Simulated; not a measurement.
Reactions of H₅InOSeSi (`[SiH3][O][InH][SeH]`).

Program: an electronic-structure code. Geometries: PBE0-D4/def2-TZVP. ΔE: electronic, gas phase. CCSD(T)/CBS adds triple-zeta CCSD(T) − MP2 to the extrapolated MP2 energy (def2 sets, frozen cores). This one scheme is used for every species. Elements past krypton have def2 core potentials. For Ge, In, Se outer-core shells are correlated without core-valence functions, which leaves a few kJ/mol of doubt a bond. Scalar relativity is left out up to krypton. One conformer a species, not always the lowest.

| reaction | MP2/CBS(def2) (eV) | CCSD(T)/CBS(def2) (eV) |
| --- | --- | --- |
| `[SiH3][O][InH][SeH]` + `FC[SiH3]` → `FC[SiH2][SeH]` + `[SiH3][O][InH2]` | 0.61 | 0.60 |
| `[SiH3][O][InH][SeH]` + H₂Se → `[SeH][SeH]` + `[SiH3][O][InH2]` | 1.32 | 1.27 |
| `[SiH3][O][InH][SeH]` + HCl → `[SiH3][O][InH][Cl]` + H₂Se | 0.01 | -0.01 |
| `[SiH3][O][InH][SeH]` + H₂ → `[SeH][InH2]` + `O[SiH3]` | 0.53 | 0.45 |
| `[SiH3][O][InH][SeH]` + H₂ → `[SiH3][O][InH2]` + H₂Se | 1.18 | 1.06 |
| `[SiH3][O][InH][SeH]` + PH₃ → `P[SeH]` + `[SiH3][O][InH2]` | 1.12 | 1.09 |
| `[SiH3][O][InH][SeH]` + `[F][GeH]([F])[Cl]` → `[F][Ge]([F])([Cl])[SeH]` + `[SiH3][O][InH2]` | 0.70 | 0.67 |
| `[SiH3][O][InH][SeH]` + HCl → `[Cl][InH][SeH]` + `O[SiH3]` | -0.67 | -0.65 |
| `[SiH3][O][InH][SeH]` + CH₄ → `[CH3][InH][O][SiH3]` + H₂Se | 1.45 | 1.42 |
| `[SiH3][O][InH][SeH]` + `C[SiH2]F` → `C[SiH](F)[SeH]` + `[SiH3][O][InH2]` | 0.53 | 0.51 |

Largest T1 diagnostic: 0.015, for `[SiH3][O][InH2]`.

Wall-clock times of runs on species here (2 to 11 atoms): PBE0-D4/def2-TZVP relaxation (20 runs), 0.15 to 81 s each on 2 to 4 threads, plus one NVIDIA H100 GPU for one of the runs; PBE0-D4/def2-TZVP vibrational analysis (20 runs), 0.15 s to 2.5 min each on 2 to 4 threads, plus one NVIDIA H100 GPU for one of the runs. They ran on various AMD EPYC, Arm Neoverse and Intel Xeon processors (where recorded). Some hosts and some GPUs were shared, and the program was a development build.
